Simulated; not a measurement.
All-electron atom: Tm2+ in [Xe] 4f13.

Calculated with a radial shooting solver on a logarithmic mesh with Libxc functionals: scalar-relativistic Kohn-Sham, BLYP, spin-unpolarised, spherical densities, point nucleus.

Energy parts (hartree):
| part | energy |
|---|---|
| total | -13567.6597 |
| kinetic | 14749.8020 |
| electron-nucleus | -33313.1563 |
| Hartree | 5281.3840 |
| exchange-correlation | -285.6895 |

Orbitals (lengths in bohr, moments of r in powers of bohr; <r^-3> diverges for s and p1/2):
orbital  occ.  eigenvalue (hartree)       <r^4>  <r^-3>
1s          2             -2179.711   8.072e-07       -
2s          2             -368.1907   0.0001248       -
2p          6             -325.1374  0.00009537   15140
3s          2             -83.14718    0.004691       -
3p          6             -70.11377    0.004969    3281
3d         10             -54.02966    0.003886   433.4
4s          2             -16.79465      0.1140       -
4p          6             -12.51308      0.1515   742.6
4d         10              -6.83091      0.2363   82.39
4f         13              -0.64101       2.667   11.44
5s          2              -2.49485       4.355       -
5p          6              -1.51891       9.480   90.65

The highest occupied level is 4f at -17.443 eV. For comparison, the ionisation energy in NIST's Atomic Spectra Database is 23.66 eV (semi-empirical). In exact Kohn-Sham theory the highest level is minus the ionisation energy, but local and semilocal functionals leave it too shallow, through self-interaction and a potential that decays too fast; potentials with the right tail come closer.

Beside tabulated values, note that spin-unpolarised runs miss the spin-polarisation part of the exchange energy of open shells.

Time and hardware: the run behind this took 0.21 s of wall time on one thread (processor not recorded).
